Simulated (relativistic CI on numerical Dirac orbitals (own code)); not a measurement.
**U2+: 6s photoemission**

Computed with this model: Dirac-Coulomb-Breit CI, orbitals from a KLI potential per configuration, model QED (radiative potential, 1s self-energy scaled to tabulated hydrogen-like ionisation energies), valence Slater integrals scaled by 0.8, multiplet model of photoemission in the sudden approximation; configurations [Rn] 5f4 → [Xe] 4f14 5d10 5f4 6s 6p6; 300 K; Lorentzian 1.4 eV and Gaussian 0.6 eV FWHM. Energies are those of the free ion, without screening or charge transfer. The energies are binding energies and can lie tens of eV above those of solids. Without intra-shell correlation the exchange splitting of an s hole comes out too large, often by half or more. S is read from ⟨S²⟩ = S(S + 1).

free ion: ground-state S = 1.90, centroid 65.37 eV. Peaks (eV, height): 64.2 (100), 67.4 (59).

Strongest unbroadened transitions for free ion:

```csv
Energy (eV),Relative strength
64.14,100.0
64.36,41.6
65.84,0.7
66.01,0.1
66.20,1.6
66.49,0.7
66.69,10.7
67.18,0.3
67.40,58.9
67.46,9.0
67.56,0.8
67.75,0.6
68.21,0.5
68.45,1.2
68.70,0.1
69.08,0.1
69.09,0.1
69.39,0.1
```
